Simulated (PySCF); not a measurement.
## How methods differ on the ionisation energy of Es⁸⁴⁺

Es⁸⁴⁺ [Ne] 3s2 3p3 [3p1/2^2 3p3/2^1, M_J = 3/2] → Es⁸⁵⁺ [Ne] 3s2 3p2 [3p1/2^2, M_J = 0], as a difference of total energies. All numbers are calculated (PySCF 2.14, the two-component X2C-1e Hamiltonian, in an even-tempered Gaussian basis (17 s from 36 bohr⁻², ratio 2.4; 15 p from 47 bohr⁻², ratio 2.4; 4 d from 160 bohr⁻², ratio 2.6; 4 f from 240 bohr⁻², ratio 2.6)). Correlated levels: 1s2 frozen; the 50 highest virtual spinors dropped. "Screened" scales the spin-orbit matrix elements by Boettger's factors to mimic the two-electron term; Breit and QED terms are absent.

```csv
method,ionisation energy (eV)
GHF (spin-free),12540.1
GMP2 (spin-free),12540.9
GHF (screened spin-orbit),12115.8
GMP2 (screened spin-orbit),12116.6
```

Breit and QED terms and the two-electron picture change are absent.

The spin-free rows relax to the high-spin LS determinant and lack the spin-orbit shift.

The labels give the starting determinants; with spin-orbit coupling the two ends relaxed to ⟨J²⟩ = 3.75, ⟨L²⟩ = 2.74, ⟨S²⟩ = 1.54 and ⟨J²⟩ = 0.00, ⟨L²⟩ = 1.40, ⟨S²⟩ = 1.40.

For comparison: 12110 ± 200 eV (theoretical estimate listed by NIST; NIST Atomic Spectra Database, ionization energies).
